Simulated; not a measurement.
Au(NCMe)(SH) (C2H4AuNS). Total charge 0; singlet. Geometry PBE-D4/def2-SVP; atoms count from 1.

```xyz
9

Au    1.8330   -1.0195   -0.7909
N     0.1990   -0.0260   -0.1672
C    -0.7531    0.5483    0.1947
C    -1.9346    1.2637    0.6374
H    -2.2042    2.0461   -0.1003
H    -1.7483    1.7492    1.6167
H    -2.7904    0.5666    0.7427
S     3.6845   -2.0922   -1.5597
H     3.7142   -3.0363   -0.5734
```

In the def2 sets Au takes a core potential; there is no spin–orbit coupling.

Estimate the Mulliken populations from the PBE0/def2-TZVP orbitals of the program.


```json
{"atom": "Au1", "charge (e)": "0.15", "d electrons": "9.53"}
{"atom": "N2", "charge (e)": "-0.09", "d electrons": "–"}
{"atom": "C3", "charge (e)": "-0.03", "d electrons": "–"}
{"atom": "C4", "charge (e)": "-0.26", "d electrons": "–"}
{"atom": "H5", "charge (e)": "0.19", "d electrons": "–"}
{"atom": "H6", "charge (e)": "0.18", "d electrons": "–"}
{"atom": "H7", "charge (e)": "0.18", "d electrons": "–"}
{"atom": "S8", "charge (e)": "-0.48", "d electrons": "–"}
{"atom": "H9", "charge (e)": "0.15", "d electrons": "–"}
```
Mulliken values depend strongly on the basis.

And the Mayer bond orders between heavy atoms (over 0.3)?

Au1–N2 0.56 (2.01 Å); Au1–S8 1.09 (2.27 Å); N2–C3 2.66 (1.17 Å); C3–C4 0.99 (1.45 Å).
